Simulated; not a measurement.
Results of a calculation; reference values are marked as such.
All-electron atom: Re II in [Xe] 4f14 5d5 6s1. Level of theory: Dirac Kohn-Sham, PBE, spin-unpolarised, spherical densities, point nucleus; open shells are shared between the two j in proportion to 2j + 1; speed of light set to 685.18 atomic units (5 times the physical value, a model run) (a radial shooting solver on a logarithmic mesh with Libxc functionals).

Unscreened Slater integrals over Kohn-Sham orbitals (cm^-1). Large and small components are both included.

\begin{tabular}{lr}
integral & value \\ \hline
F0(6s1/2,6s1/2) & 62785 \\
F0(6s1/2,5d5/2) & 74668 \\
G2(6s1/2,5d5/2) & 16269 \\
F0(6s1/2,5d3/2) & 74688 \\
G2(6s1/2,5d3/2) & 16218 \\
F0(6s1/2,5p3/2) & 78539 \\
G1(6s1/2,5p3/2) & 5041.3 \\
F0(5d5/2,5d5/2) & 110650 \\
F2(5d5/2,5d5/2) & 56478 \\
F4(5d5/2,5d5/2) & 36974 \\
F0(5d5/2,5d3/2) & 110730 \\
F2(5d5/2,5d3/2) & 56521 \\
G2(5d5/2,5d3/2) & 56520 \\
G4(5d5/2,5d3/2) & 37003 \\
F0(5d5/2,5p3/2) & 128110 \\
F2(5d5/2,5p3/2) & 62451 \\
G1(5d5/2,5p3/2) & 75351 \\
G3(5d5/2,5p3/2) & 46303 \\
F0(5d3/2,5d3/2) & 110810 \\
F2(5d3/2,5d3/2) & 56564 \\
F0(5d3/2,5p3/2) & 128230 \\
F2(5d3/2,5p3/2) & 62552 \\
G1(5d3/2,5p3/2) & 75524 \\
G3(5d3/2,5p3/2) & 46409 \\
F0(5p3/2,5p3/2) & 157720 \\
F2(5p3/2,5p3/2) & 85043 \\
\end{tabular}

The calculation behind this needed 0.17 s of wall time on one thread of Arm Neoverse V2. The host was shared with other jobs.
